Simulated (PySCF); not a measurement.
C3H3NO, SMILES `c1cocn1`, neutral singlet in the gas phase. 

Z-matrix (Å, degrees):
```
C
C 1 1.3603
O 1 1.3748 2 107.98
C 3 1.3656 1 103.95 2 0.00
N 4 1.2985 3 114.64 1 0.00
H 1 1.0832 2 135.47 5 -180.00
H 2 1.0852 1 128.95 6 0.00
H 4 1.0856 5 128.76 2 -180.00
```
Charge 0, multiplicity 1.

All levels are single points at this geometry (PBE-D3(BJ)/def2-TZVP); Pople sets use spherical d functions. Orbital energies aren't observables, and empty levels follow the basis.

```csv
level,HOMO (eV),LUMO (eV),gap (eV),dipole (D),"vertical IE, Delta-SCF (eV)"
PBE-D3(BJ)/def2-TZVP in PySCF,-6.27,-1.29,4.98,1.53,9.67
B3LYP/3-21G in PySCF,-7.11,-0.06,7.05,1.53,–
B3LYP/6-311+G** in PySCF,-7.22,-0.69,6.53,1.55,–
B3LYP/6-31G* in PySCF,-6.83,-0.06,6.77,1.51,9.52
BP86/6-31G* in PySCF,-6.06,-0.96,5.09,1.52,–
PBE/6-31G* in PySCF,-5.96,-0.86,5.10,1.51,9.52
SVWN5/6-31G* in PySCF,-6.15,-1.07,5.07,1.54,9.82
HF/3-21G in PySCF,-9.74,4.05,13.79,1.56,–
HF/STO-3G in PySCF,-8.09,7.14,15.23,1.54,–
```
